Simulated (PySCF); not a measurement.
A series of derivatives of 3,3-dimethyl-1-butene

Parent skeleton `[CH2:1]=[CH:2][C:3]([CH3:4])([CH3:5])[CH3:6]`; one hydrogen on atom 2 is replaced by X. Hydrogens on one atom are averaged.

How the numbers were obtained: geometry: GFN2-xTB, GIAO PBE0/pcSseg-1 shieldings, in PySCF 2.14 (a single conformation, gas phase, equivalent nuclei averaged, no relativistic terms).

Chemical shifts δ = σref − σ; $^{13}$C (σ = 186.93 ppm), $^{1}$H (σ = 31.72 ppm) vs TMS, all at this level.

Parent (X = H): C1 114.9, C2 158.9, C3 36.6, C4/C5/C6 30.5, H(C1) 5.21, H(C4)/H(C5)/H(C6) 1.06 ppm. Effects are Δδ = δ(X) − δ(H), positive for deshielding.

Known members:
```
     X     C1     C2    C3  C4/C5/C6  H(C1)  H(C4)/H(C5)/H(C6)
  CHF2   +5.2   +3.5  -0.3      -0.2  +0.68              +0.09
  OCF3  -18.9  +13.8  +2.3      -1.2  -0.24              +0.17
 CH2CN   +5.9   +0.4  +2.4      +0.3  +0.19              +0.16
  SCH3  -12.9  +11.2  +2.6      +2.0  -0.44              +0.20
CF=CF2   +8.8   -3.5  +1.4      +0.9  +0.47              +0.23
```

Four more derivatives gave (Δδ, ppm):
```
compound    C1     C2    C3  C4/C5/C6  H(C1)  H(C4)/H(C5)/H(C6)
       1  +9.4   -8.9  +2.2      +0.2  +0.34              +0.10
       2  +2.0  +12.9  +2.5      -0.2  +0.17              +0.15
       3  +3.6   +0.6  +0.8      +0.1  +0.00              +0.11
       4  -4.3  +11.4  +0.3      +0.2  +0.27              +0.04
```

Task: Their substituents are CH2OH, CH=NMe, COCH3, propynyl. Which is which?

Result: 1: X = propynyl (C=C(C#CC)C(C)(C)C); 2: X = COCH3 (C=C(C(C)=O)C(C)(C)C); 3: X = CH=NMe (C=C(/C=N\C)C(C)(C)C); 4: X = CH2OH (C=C(CO)C(C)(C)C).

Timing: 10 timed runs behind this (PBE0/pcSseg-1 NMR shielding; inputs of 18 to 24 atoms) took 19 s to 1.8 min of wall time each (median 50 s), on one thread of Arm Neoverse N1 or Arm Neoverse V1 (where recorded). Some hosts were shared with other jobs, which can slow a run.
